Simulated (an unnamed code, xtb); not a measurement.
**ClGeH5Si2: which of two structures lies lower**

Structure X is a singlet given by its coordinates and structure Y is `[SiH3][SiH2][Ge][Cl]`, a singlet. Both are isolated molecules in the gas phase, relaxed with PBE0-D3(BJ)/pcseg-1; the shapes shown needn't be the lowest conformers.

X (Å):

```xyz
9

Cl    0.0686   -2.6625    1.1194
Ge    0.7173   -0.2621   -0.0852
Si   -1.4822   -0.2578   -1.1826
Si   -0.3833   -0.7390    1.9954
H    -1.8750    1.1895   -1.2452
H    -2.5669   -1.0040   -0.4728
H    -1.4023   -0.7636   -2.5865
H     0.3450   -0.7220    3.2963
H    -1.8503   -0.7474    2.2679
```

Close contacts (Å): Cl1–Ge2 2.76, Cl1–Si4 2.16, Ge2–Si3 2.46, Ge2–Si4 2.40, Si3–H5 1.50, Si3–H6 1.50, Si3–H7 1.49, Si4–H8 1.49, Si4–H9 1.49.

Y (Å):

```xyz
9

Cl    2.0656   -0.7926    0.8138
Ge    1.4547   -2.9285    0.7464
Si   -1.9906   -1.1486    0.2350
Si   -0.3828   -2.4728   -0.8483
H    -1.3951    0.1706    0.5940
H    -2.4324   -1.8324    1.4891
H    -3.1884   -0.9340   -0.6312
H    -1.0180   -3.7465   -1.3176
H     0.1544   -1.7411   -2.0380
```

Estimate E(Y) − E(X) at the level CCSD(T)/def2-SVP + ΔMP2/def2-TZVPP.

Too close to call at this level: CCSD(T)/def2-SVP + ΔMP2/def2-TZVPP gives E(Y) − E(X) = −0.98 kcal/mol.

How the difference moves with the method:

```tsv
level	geometry	E(Y) − E(X) (kcal/mol)	departure from the last row (kcal/mol)	job, with rough time for the two
PBE0-D3(BJ)/pcseg-1	PBE0-D3(BJ)/pcseg-1	−3.57	−2.59	optimisation, 1.7 min
HF/def2-SVP	PBE0-D3(BJ)/pcseg-1	−5.92	−4.94	part of the CCSD(T) run
MP2/def2-SVP	PBE0-D3(BJ)/pcseg-1	−1.55	−0.57	part of the CCSD(T) run
CCSD(T)/def2-SVP	PBE0-D3(BJ)/pcseg-1	−3.10	−2.11	single point
CCSD(T)/def2-SVP + ΔMP2/def2-TZVPP	PBE0-D3(BJ)/pcseg-1	−0.98		single point, 41 s
```

The largest departure from CCSD(T)/def2-SVP + ΔMP2/def2-TZVPP is that of HF/def2-SVP, 4.94 kcal/mol. Levels run at GFN2-xTB geometries aren't shown. The last row adds to CCSD(T) the change of the MP2 difference between the two basis sets, here +2.11 kcal/mol.

With harmonic frequencies from PBE0-D3(BJ)/pcseg-1 (ideal gas, rigid rotor, one conformer each, 298.15 K, 1 atm): on the last row, ΔE + ΔZPE = −1.34 kcal/mol. A mode under 50 cm⁻¹ makes harmonic enthalpies and free energies unreliable, so none is given.

The correlated steps freeze 24 core orbitals; the filled d shell of Ge is correlated, in a basis made for valence electrons. Programs: unnamed code; the last row on 2 threads of Arm Neoverse V2 on a shared host.

Cost: 14 timed runs behind this (inputs of 9 atoms), on 2 threads of Arm Neoverse V2. The machines were shared, so the times are rough. The unnamed code was a development build.
